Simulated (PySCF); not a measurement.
## A search over the determinants of CdAt

Unrestricted PBE0; Cd def2-SVP with ECP28, At def2-SVP with ECP60; scalar-relativistic core potentials (PySCF 2.14). Outer shells of the fragments: Cd 4d10 5s2; At 5d10 6s2 6p5.

Followed along the bond (rough minima from three points):

```csv
2Ms+1,unpaired,⟨S²⟩ at the start,R at minimum (Å),Te (eV)
2,σ ↑,0.76,2.82,0.00
4,"σ ↑, π ↑↑",3.75,none in the scan,≤ 4.53
```

Solutions found at the starting distance of 2.825 Å, counted from the lowest of them; the search is not exhaustive and high or unbound solutions are not listed, so other states can lie among these:

```json
{"2Ms+1": "2", "unpaired": "σ ↑", "term": "²Σ⁺", "E (eV)": "0.00", "⟨S²⟩": "0.76", "⟨Lz²⟩": "0.00", "μ (D)": "-2.87"}
{"2Ms+1": "2", "unpaired": "π ↑", "term": "²Π", "E (eV)": "1.98", "⟨S²⟩": "0.75", "⟨Lz²⟩": "1.00", "μ (D)": "2.82"}
{"2Ms+1": "2", "unpaired": "π ↑", "term": "²Π", "E (eV)": "3.65", "⟨S²⟩": "0.78", "⟨Lz²⟩": "1.00", "μ (D)": "-1.58"}
{"2Ms+1": "4", "unpaired": "σ ↑, π ↑↑", "term": "mixed", "E (eV)": "4.67", "⟨S²⟩": "3.75", "⟨Lz²⟩": "2.00", "μ (D)": "3.92"}
{"2Ms+1": "4", "unpaired": "σ ↑, π ↑↑", "term": "mixed", "E (eV)": "4.80", "⟨S²⟩": "3.75", "⟨Lz²⟩": "2.00", "μ (D)": "3.95"}
{"2Ms+1": "4", "unpaired": "σ ↑↑, π ↑", "term": "⁴Π", "E (eV)": "5.80", "⟨S²⟩": "3.75", "⟨Lz²⟩": "1.00", "μ (D)": "2.17"}
{"2Ms+1": "4", "unpaired": "σ ↑↑, π ↑", "term": "⁴Π", "E (eV)": "5.89", "⟨S²⟩": "3.75", "⟨Lz²⟩": "1.00", "μ (D)": "3.96"}
{"2Ms+1": "4", "unpaired": "σ ↑↑↑", "term": "⁴Σ⁺", "E (eV)": "7.01", "⟨S²⟩": "3.75", "⟨Lz²⟩": "0.00", "μ (D)": "2.45"}
```

A term symbol is given only where ⟨S²⟩ and ⟨Lz²⟩ are close to those of a pure state; real π, δ and φ orbitals otherwise mix terms. A positive dipole means Cd(−)At(+).

Spin–orbit coupling is left out, which matters for elements this heavy, above all for dissociation energies. Counting both spins, an empty level lies below a filled one in some of these solutions, because spin and occupation are held.

The PySCF run behind this (2 atoms in its input) took 7.5 s of wall time on one thread of Intel Xeon Platinum 8488C (Sapphire Rapids). The host was shared with other jobs, which can slow a run.
